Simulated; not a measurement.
CH4AlOSi, SMILES `O=[CH][Al-][SiH3]` (charge -1, multiplicity 3).

Cartesian coordinates (Å):
SMILES: O=[CH][Al-][SiH3]
```xyz
8

O     -3.3253    -0.5419     0.3017
C     -2.1169    -0.3296     0.1623
Al    -0.5384    -0.4373     1.3696
Si     1.5285     0.2026     0.1221
H     -1.7748     0.0046    -0.8662
H      2.6050    -0.8483     0.0708
H      2.2820     1.3826     0.6750
H      1.3398     0.5674    -1.3257
```
Charge -1, spin multiplicity 3.

**Question.** Give the CASSCF energy and the corrected energy for frozen-core SC-NEVPT2@CASSCF(2e,2o)/aug-cc-pVTZ // B3LYP-D3(BJ)/def2-TZVPD run with an electronic-structure code.

**Answer.** 
- CASSCF energy: -645.9349 Ha (equal to the ROHF energy, since a triplet in this active space is a single configuration)
- corrected energy: -646.5297 Ha
